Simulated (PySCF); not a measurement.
# How methods differ on the ionisation energy of Ac

Ac [Rn] 6d1 7s2 (2D) → Ac⁺ [Rn] 7s2 (1S), as a difference of total energies. Computed with PySCF 2.14 in cc-pwCVTZ-X2C (13s12p10d8f4g1h, 202 functions), with scalar relativity by spin-free X2C-1e. The calculations carry no spin-orbit coupling.

```tsv
method	ionisation energy (eV)	error (eV)
UHF	4.507	-0.707
TPSS	5.530	+0.316
B97-3	5.208	-0.006
```

Reference: 5.214 eV (measured; NIST levels, between the centres of gravity of the two terms).
